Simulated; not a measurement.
Ionisation ladder of arsenic, from As to As8+. Each ion is in the ground configuration listed by NIST, and IE = E(next ion) - E(this ion). All-electron calculation, Dirac Kohn-Sham, LDA (Slater exchange, Perdew-Wang correlation), spin-unpolarised, spherical densities, point nucleus; open shells fill j = l - 1/2 first. Program: a radial shooting solver on a logarithmic mesh with Libxc functionals.

species      configuration  E (hartree)  IE, Delta-SCF (eV)  IE, NIST (eV)    kind  error (eV)
As       [Ar] 3d10 4s2 4p3  -2257.88500               9.145          9.789    exp.      -0.644
As+      [Ar] 3d10 4s2 4p2  -2257.54894              18.345         18.589    exp.      -0.244
As2+     [Ar] 3d10 4s2 4p1  -2256.87477              28.317          28.35    exp.      -0.032
As3+         [Ar] 3d10 4s2  -2255.83415              51.111           50.2    exp.      +0.961
As4+         [Ar] 3d10 4s1  -2253.95585              63.787           62.8    exp.      +1.017
As5+             [Ar] 3d10  -2251.61173              121.62          121.2    exp.        +0.4
As6+              [Ar] 3d9  -2247.14218              151.80            147  theory        +4.8
As7+              [Ar] 3d8  -2241.56369              184.02            180  theory        +4.0
As8+              [Ar] 3d7  -2234.80121              218.17            213  theory        +5.2

Reference values: NIST Atomic Spectra Database (exp. = measured, semi-emp. = semi-empirical, theory = theoretical value adopted there). Errors are taken from the NIST values before rounding. The ionisation energy per charge of the ion left behind rises most, in proportion, at As5+ ([Ar] 3d10), from 12.757 to 20.270 eV. Against the entries that are not theoretical the mean signed error is -0.7 % and the largest -6.6 %. Spin polarisation and multiplet splitting are left out, so open shells lie too high by an amount that depends on their filling.

Beside tabulated values, note that spin-unpolarised runs miss the spin-polarisation part of the exchange energy of open shells.

Time and hardware: 10 timed runs behind this took 0.11 to 5.3 s of wall time each (median 0.14 s), on one thread (processor not recorded).
